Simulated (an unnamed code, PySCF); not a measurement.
Reaction R1 + R2 → P1 + P2, each structure at its B3LYP-D3(BJ)/def2-TZVP stationary point, reached from a drawn start (curvature not checked).
R1, Cl4Ti (SMILES [Cl][Ti]([Cl])([Cl])[Cl]) (charge 0, multiplicity 1):
```xyz
5

Ti     0.0000     0.0000     0.0000
Cl     1.2567     1.2567     1.2567
Cl     1.2567    -1.2567    -1.2567
Cl    -1.2567     1.2567    -1.2567
Cl    -1.2567    -1.2567     1.2567
```
P1: Cl3H2NTi (SMILES [NH2][Ti]([Cl])([Cl])[Cl]), charge 0, multiplicity 1.
R2, NH3 (SMILES N) (charge 0, multiplicity 1, Z-matrix in Å and degrees):
```
N
H 1 1.0136
H 1 1.0136 2 107.33
H 1 1.0136 2 107.33 3 -115.09
```
P2: HCl (SMILES Cl), charge 0, multiplicity 1.

P less R. No zero-point or thermal terms; no spin–orbit coupling.

Cores are frozen in the correlated methods.

Programs: unnamed code (Gaussian orbitals); PySCF for the D3/D4 terms. All values are computed, each at the level named.

PBE/def2-TZVPPD gives 17.61 kcal/mol for the reaction energy.

Problem. How do the other levels lie against it? Give each less PBE: PBE-D3(BJ)/def2-TZVPPD, r2SCAN/def2-TZVPPD, PBE0/def2-TZVPPD, wB97M-V/def2-TZVPPD, B2PLYP/def2-TZVPPD, MP2/def2-QZVPPD, CCSD(T)/def2-TZVPPD.

Solution. PBE-D3(BJ)/def2-TZVPPD 0.04; r2SCAN/def2-TZVPPD 0.44; PBE0/def2-TZVPPD -0.82; wB97M-V/def2-TZVPPD -2.20; B2PLYP/def2-TZVPPD 0.19; MP2/def2-QZVPPD 1.26; CCSD(T)/def2-TZVPPD -1.68 kcal/mol. 4 of 7 lie above PBE; the widest gap is to wB97M-V/def2-TZVPPD.

The unnamed code is an electronic-structure program.
